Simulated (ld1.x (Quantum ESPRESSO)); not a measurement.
**Configuration tests for C (ultrasoft)**

- Element: C (Z = 6)
- Generator: ld1.x (Quantum ESPRESSO) 7.5
- Type: ultrasoft
- Functional: LDA (PZ)
- Relativity: scalar-relativistic
- Frozen core: [He]
- Valence charge: 4
- Reference configuration: 2s2 2p0 (charge +2)
- Partial waves: 2s (bound): rcut 0.85, rcutus 1.10 bohr; 2s channel at 1 Ry: rcut 0.85, rcutus 1.10 bohr; 2p (bound, empty): rcut 2.50, rcutus 2.80 bohr; 2p channel at -0.95 Ry: rcut 2.50, rcutus 2.80 bohr
- Local potential: all-electron potential smoothed inside 1.00 bohr (lloc = -1)
- Core correction: none
- Augmentation charge: PSQ, inside the norm-conserving radii

Energies are relative to the spin-unpolarised reference configuration 2s2 2p0; without spin polarisation the order of configurations can differ from experiment. Spin-polarised rows fill each open shell by Hund’s rule, majority spin first. Not all tests gave a result: 3 of 9 tests not solved or not reliable. Left out of the table: 2s2 2p2 (solver errors, printed error -103 eV); 2s2 2p2.3 (solver errors, printed error -118 eV); 2s0 2p4 (solver errors, printed error -105 eV). The frozen-core shift is the all-electron ΔE with the core orbitals held at their reference shape minus the fully relaxed ΔE.

Its overlap operator is not positive definite in a basis up to 400 Ry (lowest eigenvalue p -73.43), so the file is unfit for use: the generalised eigenproblem breaks down once the basis is large enough, and its test numbers describe a broken file.

```tsv
valence configuration	charge	ΔE all-electron (eV)	error AE − PS (meV)	frozen-core shift (meV)
2s2 2p1	+1	-24.259	-77	+2.2
2s1 2p0	+3	47.970	+80	+8.1
2s2 2p1.5	+0.5	-31.219	-522	+3.3
2s1 2p2	+1	-15.765	-206	+1.8
2s2 2p2 (spin-polarised)	0	-36.376	-897	+5.2
2s2 2p1 (spin-polarised)	+1	-24.656	+37	+2.7
```

The ghost test of this file was not conclusive.

The calculation behind this took 1.5 s on one thread (processor not recorded).
